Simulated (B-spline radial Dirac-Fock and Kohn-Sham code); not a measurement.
# Core-level shifts of radium with charge state

Calculated with a radial finite-basis atomic code, using multi-electron Dirac-Fock with separately optimised hole states, Breit and Lamb-shift corrections added in first order. Each ion is free and in its tabulated ground configuration. Correlation and solid-state effects are left out.

Reference: Ra⁸¹⁺, [He] 2s2 2p3, with K 113752.7 eV. Shifts from it, in eV (a dash: the subshell is empty, belongs to an open shell averaged over j, or its hole state is left out as unreliable):

```csv
ion,configuration,K
Ra⁸²⁺,[He] 2s2 2p2,+628.4
Ra⁸³⁺,[He] 2s2 2p1,+1262.7
Ra⁸⁴⁺,[He] 2s2,+1902.9
Ra⁸⁶⁺,1s2,?
Ra⁸⁷⁺,1s1,+5175.9
```

Task: Give the missing shifts for Ra⁸⁶⁺.

Result: K +3093.7 (eV).
